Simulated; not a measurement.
Values are calculated unless marked as measured or tabulated.
All-electron atom: Cm44+ in [Kr] 4d10 4f6. Code: a radial shooting solver on a logarithmic mesh with Libxc functionals. Model: non-relativistic Kohn-Sham, PBE, spin-polarised, spherical densities, point nucleus; open shells are filled with parallel spins first (spin-orbit coupling, left out, can overturn this in heavy ions); relativity is left out, which matters for an element this heavy.

Radial electron density D(r) = 4 pi r^2 rho(r):

| r (bohr) | D(r) (e/bohr) | spin D(r) |
|---|---|---|
| 0.0008699 | 5.142 | -0.0000800 |
| 0.001133 | 8.290 | -0.000129 |
| 0.001463 | 12.98 | -0.000202 |
| 0.00189 | 19.96 | -0.000311 |
| 0.002442 | 29.97 | -0.000466 |
| 0.003179 | 44.12 | -0.000687 |
| 0.004107 | 61.68 | -0.000965 |
| 0.005305 | 81.97 | -0.00130 |
| 0.006853 | 102.2 | -0.00167 |
| 0.008852 | 118.0 | -0.00208 |
| 0.01153 | 124.8 | -0.00266 |
| 0.01489 | 121.5 | -0.00370 |
| 0.01923 | 116.1 | -0.00572 |
| 0.02484 | 122.0 | -0.00862 |
| 0.03235 | 147.1 | -0.00838 |
| 0.04179 | 174.2 | 0.0130 |
| 0.05398 | 177.4 | 0.121 |
| 0.06973 | 159.2 | 0.537 |
| 0.09007 | 157.1 | 1.89 |
| 0.1173 | 170.9 | 5.61 |
| 0.1515 | 145.3 | 12.5 |
| 0.1957 | 100.3 | 20.8 |
| 0.2528 | 100.0 | 24.3 |
| 0.3292 | 94.97 | 18.0 |
| 0.4252 | 45.86 | 7.72 |
| 0.5493 | 9.327 | 1.67 |
| 0.7096 | 0.6801 | 0.151 |
| 0.9166 | 0.01408 | 0.00436 |

D(r) has 4 maxima, at r = 0.0118, 0.0486, 0.118, 0.285 bohr, and minima at 0.0200, 0.0805, 0.219 bohr, inside which lie 1.90, 11.52, 30.58 electrons.

Run time: the run behind this took 0.18 s (wall time) on one thread (processor not recorded).
